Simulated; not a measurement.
A set of 12 reactions (ligand exchange), with CCSD(T)/CBS values in kJ/mol:

```csv
reaction,ΔE
`C[Se][SiH](F)Cl` + HCl → `F[SiH](Cl)Cl` + `C[SeH]`,-34.7
`O[SiH2]OC[SiH3]` + NH₃ → `N[SiH2]OC[SiH3]` + H₂O,37.9
`[NH2][Cd][NH2]` + CH₃SH → `C[S][Cd][NH2]` + NH₃,-91.0
`Cl[SiH2][SbH2]` + `BN[SiH2][SiH3]` → `BN([SiH2][SiH3])[SiH2]Cl` + `[SbH3]`,-23.2
`B[SiH2]F` + `CO[SiH](F)S` → `CO[SiH](F)S[SiH2]F` + BH₃,-93.7
`O[CH2][AlH][Cl]` + CH₃SH → `C[S][AlH][Cl]` + CH₃OH,-132.5
`OB1C[SiH]1[GeH3]` + HCl → `ClB1C[SiH]1[GeH3]` + H₂O,37.1
`C[O][Al]([OH])[CH2]Cl` + `O[SiH3]` → `C[O][Al]([OH])[O][SiH3]` + `CCl`,-160.9
`O[SiH](O)[O][AlH2]` + `C[SiH](O)O` → `C[SiH](O)O[SiH](O)O` + `[OH][AlH2]`,-2.3
`F[SiH2][SnH3]` + `[OH][GeH3]` → `F[SiH2][O][GeH3]` + `[SnH4]`,-113.8
`[F][GeH2][I]` + HCl → `[F][GeH2][Cl]` + HI,8.4
`FC(Cl)=C=C[SiH3]` + `[OH][GeH]([F])[F]` → `[F][GeH]([F])[O][SiH3]` + `C=C=C(F)Cl`,-90.8
```

Program: an electronic-structure code. Geometries: PBE0-D4/def2-TZVP. ΔE: electronic, gas phase. CBS: MP2 limit from def2 TZ/QZ plus the TZ coupled-cluster correction, frozen cores. This one scheme is used for every species. DFT in def2-TZVPP. B3LYP here is the variant with VWN-RPA as its local correlation; programs differ in this. Elements past krypton have def2 core potentials. For Cd, Ge, I, Sb, Se, Sn outer-core shells are correlated without core-valence functions, which leaves a few kJ/mol of doubt a bond. Scalar relativity is left out up to krypton. Each species was taken in one conformer, which may not be the lowest.

(1) Give the mean, mean absolute and largest difference (level minus CCSD(T)/CBS, kJ/mol) for: PBE0-D4, B3LYP-D4, ωB97X-V, ωB97M-V, r2SCAN, PBE0, B3LYP, SCS-MP2/def2-TZVPP, CCSD/def2-TZVPP, CCSD(T)/def2-TZVPP, SCS-MP2/def2-QZVPP, HF/CBS(def2), MP2/CBS(def2), CCSD/CBS(def2). (Best estimate.)

The largest T1 diagnostic in the set is 0.014, for `[NH2][Cd][NH2]` (customary mark 0.02).

CCSD(T)/CBS is a level of theory with its own doubt, and the functionals carry their triple-zeta basis error, so these figures describe this set and don't rank the functionals.

Answers

(1) The calculation gave: 
```csv
level,mean,mean absolute,largest
PBE0-D4,3.6,4.4,11.3
B3LYP-D4,0.6,2.2,6.3
ωB97X-V,0.8,3.7,8.9
ωB97M-V,0.1,3.7,7.4
r2SCAN,1.6,2.9,5.9
PBE0,5.0,6.1,15.3
B3LYP,3.1,6.1,14.5
SCS-MP2/def2-TZVPP,-2.6,5.1,-12.8
CCSD/def2-TZVPP,-1.0,5.1,-9.7
CCSD(T)/def2-TZVPP,-0.6,3.5,-7.4
SCS-MP2/def2-QZVPP,-2.6,3.9,-9.4
HF/CBS(def2),-7.1,13.5,-28.3
MP2/CBS(def2),-1.8,3.2,-12.8
CCSD/CBS(def2),-0.5,1.8,-4.4
```

Wall times of runs on species here (2 to 15 atoms): PBE0-D4/def2-TZVPP single point (43 runs), 0.2 to 7.5 s each on 2 to 4 threads, plus one NVIDIA H100 GPU for 5 of the runs; B97M-V/def2-TZVPP single point (33 runs), 0.55 to 75 s each on 2 to 4 threads, plus one NVIDIA H100 GPU for one of the runs; CCSD(T)/def2-TZVPP single point (42 runs), 0.25 s to 9.8 min each on 2 to 4 threads, plus one NVIDIA H100 GPU for 7 of the runs; PBE0-D4/def2-TZVP vibrational analysis (32 runs), 0.8 s to 5.1 min each on 2 to 4 threads, plus one NVIDIA H100 GPU for one of the runs. They ran on various AMD EPYC, Arm Neoverse and Intel Xeon processors (where recorded). Some hosts and some GPUs were shared, and the program was a development build.
